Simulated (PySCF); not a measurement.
PySCF input file for C2H4BFO2, SMILES [C@H]1(COB1F)O, TDA-PBE/def2-SVPD. Coordinates come from a PBE0-D3(BJ)/def2-SVP optimisation. The structure was generated by enumeration; whether it is a known compound was not checked. The values are those of a single conformer.

```python
import numpy as np
from pyscf import gto, scf, dft, tdscf

mol = gto.M(
    atom='''
    O     1.64858101   -1.16123754   -0.05072400
    C     0.37495461   -0.75467035    0.34352197
    C    -0.83075649   -0.97364419   -0.60378686
    O    -1.30286107    0.39730849   -0.48335591
    B    -0.20995745    0.72575534    0.25070843
    F     0.10870589    1.93931425    0.64827970
    H     2.01371550   -0.51680733   -0.66350893
    H     0.16854527   -1.21091969    1.32663136
    H    -0.53186273   -1.19452066   -1.64027274
    H    -1.60991204   -1.67903783   -0.27668060
    ''',
    basis='def2-SVPD',
    charge=0,
    spin=0,
    max_memory=1600,
    verbose=4,
)
mf = dft.RKS(mol, xc='pbe').density_fit(auxbasis='def2-universal-jkfit')
mf.grids.level = 3
mf.conv_tol = 1e-9
mf.max_cycle = 100
mf.kernel()
mf.grids = dft.Grids(mol).set(level=1).build(with_non0tab=True)  # coarser grid for the response kernel
td = tdscf.TDA(mf)
td.singlet = True
td.nstates = 10
td.conv_tol = 1e-4
td.positive_eig_threshold = 1e-6
td.kernel(x0=td.get_init_guess(mf, 15))
td.analyze()
tt = tdscf.TDA(mf)
tt.singlet = False
tt.nstates = 4
tt.conv_tol = 1e-4
tt.positive_eig_threshold = 1e-6
tt.kernel(x0=tt.get_init_guess(mf, 9))
tt.analyze(verbose=3)
```

Program output:

```
PySCF version 2.14.0

[INPUT] verbose = 4
[INPUT] num. atoms = 10
[INPUT] num. electrons = 46
[INPUT] charge = 0
[INPUT] spin (= nelec alpha-beta = 2S) = 0
[INPUT] symmetry False subgroup None
[INPUT] Mole.unit = angstrom
[INPUT] Symbol           X                Y                Z      unit          X                Y                Z       unit  Magmom
[INPUT]  1 O      1.648581010000  -1.161237540000  -0.050724000000 AA    3.115366603059  -2.194420916164  -0.095854467942 Bohr   0.0
[INPUT]  2 C      0.374954610000  -0.754670350000   0.343521970000 AA    0.708561522043  -1.426120275830   0.649162441071 Bohr   0.0
[INPUT]  3 C     -0.830756490000  -0.973644190000  -0.603786860000 AA   -1.569902242305  -1.839920861874  -1.140991803011 Bohr   0.0
[INPUT]  4 O     -1.302861070000   0.397308490000  -0.483355910000 AA   -2.462050600658   0.750804233064  -0.913410290590 Bohr   0.0
[INPUT]  5 B     -0.209957450000   0.725755340000   0.250708430000 AA   -0.396762078312   1.371478826041   0.473770269820 Bohr   0.0
[INPUT]  6 F      0.108705890000   1.939314250000   0.648279700000 AA    0.205424360227   3.664772801966   1.225071085115 Bohr   0.0
[INPUT]  7 H      2.013715500000  -0.516807330000  -0.663508930000 AA    3.805370787792  -0.976624312868  -1.253850158903 Bohr   0.0
[INPUT]  8 H      0.168545270000  -1.210919690000   1.326631360000 AA    0.318504399891  -2.288306572943   2.506969938659 Bohr   0.0
[INPUT]  9 H     -0.531862730000  -1.194520660000  -1.640272740000 AA   -1.005074895563  -2.257316897535  -3.099666248190 Bohr   0.0
[INPUT] 10 H     -1.609912040000  -1.679037830000  -0.276680600000 AA   -3.042292840240  -3.172921651484  -0.522850557980 Bohr   0.0

nuclear repulsion = 227.308853607662
number of shells = 67
number of NR pGTOs = 229
number of NR cGTOs = 161
basis = def2-SVPD
ecp = {}


[settings echo left out]
init E= -353.868885313072
  HOMO = -0.325946338766234  LUMO = -0.0904869955476539  gap/eV = 6.40718
cycle= 1 E= -353.039553383822  delta_E= 0.829  |g|= 0.913  |ddm|= 4.58
  HOMO = -0.116382800100992  LUMO = -0.0125281535373936  gap/eV = 2.82603
cycle= 2 E= -352.407216350054  delta_E= 0.632  |g|= 2.01  |ddm|= 2.63
  HOMO = -0.230697257139519  LUMO = -0.0445210838949324  gap/eV = 5.06611
cycle= 3 E= -353.187094832743  delta_E= -0.78  |g|= 0.23  |ddm|= 1.81
  HOMO = -0.245880215386892  LUMO = -0.0523026807347593  gap/eV = 5.26751
cycle= 4 E= -353.19554222439  delta_E= -0.00845  |g|= 0.118  |ddm|= 0.317
  HOMO = -0.240415549436406  LUMO = -0.0531029969572732  gap/eV = 5.09703
cycle= 5 E= -353.197687137914  delta_E= -0.00214  |g|= 0.0378  |ddm|= 0.121
  HOMO = -0.239782497245689  LUMO = -0.050968008069916  gap/eV = 5.13790
cycle= 6 E= -353.197974814474  delta_E= -0.000288  |g|= 0.0113  |ddm|= 0.0492
  HOMO = -0.23943902596318  LUMO = -0.0509882958927403  gap/eV = 5.12801
cycle= 7 E= -353.197999010691  delta_E= -2.42e-05  |g|= 0.00307  |ddm|= 0.0129
  HOMO = -0.239769411594195  LUMO = -0.051156706022343  gap/eV = 5.13241
cycle= 8 E= -353.198000731079  delta_E= -1.72e-06  |g|= 0.000936  |ddm|= 0.00362
  HOMO = -0.23970561403546  LUMO = -0.0511633949087487  gap/eV = 5.13050
cycle= 9 E= -353.19800088101  delta_E= -1.5e-07  |g|= 0.000295  |ddm|= 0.0012
  HOMO = -0.239731821587289  LUMO = -0.0511584479744558  gap/eV = 5.13134
cycle= 10 E= -353.198000902584  delta_E= -2.16e-08  |g|= 3.6e-05  |ddm|= 0.000453
  HOMO = -0.239735632387382  LUMO = -0.0511639379015594  gap/eV = 5.13130
cycle= 11 E= -353.198000902764  delta_E= -1.8e-10  |g|= 2.49e-05  |ddm|= 0.000112
  HOMO = -0.239731101313768  LUMO = -0.0511596154001155  gap/eV = 5.13129
Extra cycle  E= -353.198000902656  delta_E= 1.08e-10  |g|= 3.46e-05  |ddm|= 9.52e-05
converged SCF energy = -353.198000902656
tot grids = 41088
Overwritten attributes  positive_eig_threshold  of <class 'pyscf.tdscf.rks.TDA'>


******** <class 'pyscf.tdscf.rks.TDA'> for <class 'pyscf.df.df_jk.DFRKS'> ********
nstates = 10 singlet
deg_eia_thresh = 1.000e-03
wfnsym = None
conv_tol = 0.0001
eigh lindep = 1e-12
eigh level_shift = 0
eigh max_cycle = 100


Excitation energies (eV)
[5.3118936  6.19372408 6.41932618 6.98961096 7.05336598 7.18944006
 7.21619839 7.24941383 7.84078309 7.95057455]

** Singlet excitation energies and oscillator strengths **
Excited State   1:      5.31189 eV    233.41 nm  f=0.0069
      23 -> 24       -0.70154
Excited State   2:      6.19372 eV    200.18 nm  f=0.0019
      22 -> 24       -0.68276
      23 -> 25        0.14078
Excited State   3:      6.41933 eV    193.14 nm  f=0.0239
      22 -> 24        0.12720
      23 -> 25        0.68694
Excited State   4:      6.98961 eV    177.38 nm  f=0.0094
      21 -> 24       -0.16891
      23 -> 26       -0.67775
Excited State   5:      7.05337 eV    175.78 nm  f=0.0076
      21 -> 24       -0.59670
      21 -> 25       -0.19234
      22 -> 25        0.16061
      23 -> 26        0.14575
      23 -> 28        0.19068
Excited State   6:      7.18944 eV    172.45 nm  f=0.0229
      23 -> 27       -0.67416
      23 -> 28       -0.18702
Excited State   7:      7.21620 eV    171.81 nm  f=0.0263
      22 -> 25       -0.29389
      23 -> 27       -0.16898
      23 -> 28        0.60279
Excited State   8:      7.24941 eV    171.03 nm  f=0.0225
      21 -> 24        0.17100
      22 -> 25        0.61586
      23 -> 28        0.23375
Excited State   9:      7.84078 eV    158.13 nm  f=0.0109
      21 -> 25        0.11381
      22 -> 26        0.66246
      22 -> 27        0.20631
Excited State  10:      7.95057 eV    155.94 nm  f=0.0115
      21 -> 24        0.14460
      21 -> 25       -0.60488
      21 -> 26       -0.14046
      22 -> 27        0.17743
      23 -> 29        0.17673

** Transition electric dipole moments (AU) **
state          X           Y           Z        Dip. S.      Osc.
  1         0.0315     -0.0826     -0.2130      0.0532      0.0069
  2        -0.0536     -0.0945      0.0247      0.0124      0.0019
  3         0.3194     -0.2087     -0.0809      0.1521      0.0239
  4        -0.2142     -0.0701      0.0621      0.0546      0.0094
  5         0.1375      0.1415      0.0696      0.0438      0.0076
  6        -0.1741     -0.2873     -0.1318      0.1302      0.0229
  7        -0.0852     -0.1792     -0.3306      0.1487      0.0263
  8        -0.2889      0.0525     -0.2016      0.1269      0.0225
  9        -0.0386      0.1256     -0.1983      0.0566      0.0109
 10         0.0439     -0.1391     -0.1947      0.0592      0.0115

** Transition velocity dipole moments (imaginary part, AU) **
state          X           Y           Z        Dip. S.      Osc.
  1        -0.0355     -0.0253     -0.0071      0.0019      0.0067
  2         0.0155     -0.0013     -0.0275      0.0010      0.0029
  3         0.0233     -0.0391      0.0061      0.0021      0.0059
  4        -0.0456      0.0030      0.0265      0.0028      0.0072
  5        -0.0275      0.0271     -0.0110      0.0016      0.0041
  6        -0.0359     -0.0803     -0.0583      0.0111      0.0281
  7        -0.0043     -0.0422     -0.0350      0.0030      0.0076
  8        -0.0328      0.0363     -0.0495      0.0048      0.0121
  9        -0.0318      0.0214     -0.0341      0.0026      0.0061
 10         0.0410     -0.0298     -0.0123      0.0027      0.0062

** Transition magnetic dipole moments (imaginary part, AU) **
state          X           Y           Z
  1        -0.0586     -0.3647      0.2772
  2        -0.2277      0.1625     -0.0986
  3        -0.2118     -0.0569     -0.2096
  4        -0.0499      0.0211     -0.0135
  5        -0.0309     -0.0145      0.4640
  6         0.0919     -0.2008      0.2324
  7        -0.4021     -0.0005      0.0201
  8         0.2131      0.3915     -0.0931
  9         0.0298     -0.3894     -0.2236
 10         0.4265      0.1814     -0.1825


******** <class 'pyscf.tdscf.rks.TDA'> for <class 'pyscf.df.df_jk.DFRKS'> ********
nstates = 4 triplet
deg_eia_thresh = 1.000e-03
wfnsym = None
conv_tol = 0.0001
eigh lindep = 1e-12
eigh level_shift = 0
eigh max_cycle = 100


Excitation energies (eV)
[4.8949254  5.73204857 6.1654684  6.2306688 ]

** Triplet excitation energies and oscillator strengths **
Excited State   1:      4.89493 eV    253.29 nm  f=0.0000
Excited State   2:      5.73205 eV    216.30 nm  f=0.0000
Excited State   3:      6.16547 eV    201.09 nm  f=0.0000
Excited State   4:      6.23067 eV    198.99 nm  f=0.0000
```

The calculation finished and met its thresholds.
